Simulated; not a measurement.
Breaking the N5–H6 bond in H6InN (SMILES N.[InH3]) (multiplicity 1 held, fragments rigid). Energies count from the point at 1.014 Å.
Geometry at that point (charge 0, multiplicity 1):
```xyz
8

In    -0.3196    -0.0495     0.2361
H      0.5399    -0.8025     1.5501
H     -0.7235     1.6402     0.3527
H     -1.2110    -1.0539    -0.8723
N      1.6192     0.2510    -1.1964
H      1.3560     0.6955    -2.0691
H      2.0478    -0.6421    -1.4135
H      2.3147     0.8332    -0.7427
```

Restricted levels (R-, RO-) in cc, def2 and unpolarised 6-31G sets keep to the state of the molecule at rest. Unrestricted levels (U-) break spin symmetry where that is lower. Active spaces are followed from a long bond inwards. Curves can end on different states.

Frozen-core correlation. Filled d and f shells under p-block atoms count as core.

Programs: an electronic-structure code.  In def2 rows elements past Kr take small-core potentials, without spin–orbit coupling.

| level | energy at R = 3.245 Å (kJ/mol) |
|---|---|
| U-PBE/def2-TZVPP | 489.8 |
| R-r2SCAN/def2-TZVPP | (withheld) |
| U-r2SCAN/def2-TZVPP | 488.6 |
| U-B3LYP/def2-TZVPP | 498.0 |
| R-CCSD/def2-TZVPP | 568.9 |
| U-CCSD(T)/def2-TZVPP | 508.7 |
| SC-NEVPT2 on CASSCF(2,2)/def2-TZVPP | 510.3 |
| FIC-MRCISD on CASSCF(2,2)/def2-TZVPP | 499.0 |
| FIC-MRCISD+Q on CASSCF(2,2)/def2-TZVPP | 505.0 |

At this distance R-CCSD ends too high (568.9 kJ/mol, against 499.0 to 510.3 for the multireference levels): that is a failure of coupled cluster on a closed-shell reference for a broken bond, not the bond's true energy.

Q: Fill in the missing entries.

A: 
- R-r2SCAN/def2-TZVPP, energy at R = 3.245 Å (kJ/mol): 646.2

Doubts at one or more of the structures used: a spin-contaminated determinant (U-PBE/def2-TZVPP, U-r2SCAN/def2-TZVPP, U-B3LYP/def2-TZVPP, U-CCSD(T)/def2-TZVPP); a restricted determinant that unrestricted orbitals would lower (R-r2SCAN/def2-TZVPP, R-CCSD/def2-TZVPP); other coupled-cluster roots lie near (R-CCSD/def2-TZVPP).
